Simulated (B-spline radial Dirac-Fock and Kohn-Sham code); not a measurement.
## 5p3/2 photoionisation of Cm near threshold

System: the Cm atom, configuration 1s2 2s2 2p6 3s2 3p6 3d10 4s2 4p6 4d10 4f14 5s2 5p6 5d10 5f7 6s2 6p6 6d1 7s2. The computed 5p3/2 threshold is 250.7 eV; without correlation, outer thresholds are uncertain by 1 to 2 eV. With an open shell the threshold is an average over the terms of the final ion.

Method: the independent-particle Dirac-Slater model, thresholds from Dirac-Fock. Computed with an atomic code on a B-spline grid. Interchannel coupling and autoionising resonances are not included, so magnitudes near threshold are approximate.

```csv
kinetic energy (eV),σ (Mb),β
1.5,0.293,-0.14
1.9,0.296,-0.17
2.3,0.300,-0.19
2.9,0.304,-0.22
3.7,0.308,-0.25
4.6,0.312,-0.28
5.7,0.315,-0.31
7.2,0.318,-0.34
9.0,0.320,-0.38
11.2,0.321,-0.42
14.0,0.319,-0.46
17.5,0.316,-0.50
21.9,0.312,-0.52
27.4,0.304,-0.56
34.2,0.291,-0.60
42.8,0.275,-0.62
53.5,0.260,-0.63
66.9,0.245,-0.62
83.7,0.231,-0.59
104.7,0.215,-0.53
130.9,0.198,-0.44
163.6,0.181,-0.31
204.6,0.163,-0.15
255.8,0.145,0.02
319.9,0.127,0.21
400.0,0.109,0.40
```

The cross section shows no minimum in this range. Its largest value, 0.321 Mb, lies 11 eV above threshold, delayed by the centrifugal barrier of the l+1 channel. β ranges from -0.63 (at 53.5 eV) to 0.40.
